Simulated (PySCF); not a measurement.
An unknown shows these calculated signals:

¹H NMR (300 MHz, computed): δ 6.14 (m, 1H), 4.28 (s, 3H), 3.17 (s, 3H), 1.63 (d, 1H), 1.28 (d, 3H).

¹³C{¹H} NMR (computed): δ 181.6 (C), 89.3 (C), 77.8 (CH), 38.5 (CH), 31.8 (CH3), 21.9 (CH3).

Non-relativistic Hamiltonian, single conformer, no solvent model, rapidly exchanging positions averaged. GFN2-xTB structure; GIAO PBE0/pcSseg-1 shieldings; PySCF 2.14.0 with density-fitted response routines.

Referencing at the same level of theory: ¹H (31.72 ppm) and ¹³C (186.93 ppm) against TMS.

Which of these does the molecule contain: a C≡C triple bond, a Si–H bond, an N-methyl group, a tert-butyl group, a nitrile, a three-membered ring?

Answers


- A C≡C triple bond: yes (δC 77.8, 89.3; δH 1.63 (d)).
- A Si–H bond: yes (δH 4.28 (s)).
- An N-methyl group: yes (δC 31.8; δH 3.17 (s)).
- A tert-butyl group: no.
- A nitrile: no.
- A three-membered ring: no.

The data belong to SMILES C#C[C@@H](C)N(C)C(=O)[SiH3], C$_{6}$H$_{11}$NOSi; they needn't prove each group on their own.

Carbon signals by region: 1 in the far downfield region (above 160 ppm), 2 at 50–100 ppm, 3 below 50 ppm. Above 160 ppm: 181.6, carbonyl carbon.

Shifts are as computed. Against solution values, carbons near 30 ppm lie about +3 ppm off and those near 130 ppm about +5 ppm. Of 1309 compounds with measured shifts, 239 miss one by over three times the rms of a fit or turn the order of signals round; such compounds aren't used in these exercises. No couplings were computed; multiplicities are counted from neighbouring protons, with m where these are inequivalent, close in shift, in a saturated or five-membered ring or joined by F or P, and br s for small geminal =CH2 splittings.

Run time: the PBE0/pcSseg-1 NMR shielding run behind this (20 atoms in its input) took 1.7 min of wall time on one thread of Arm Neoverse N1, with a peak memory of 1 GiB. The host was shared with other jobs.
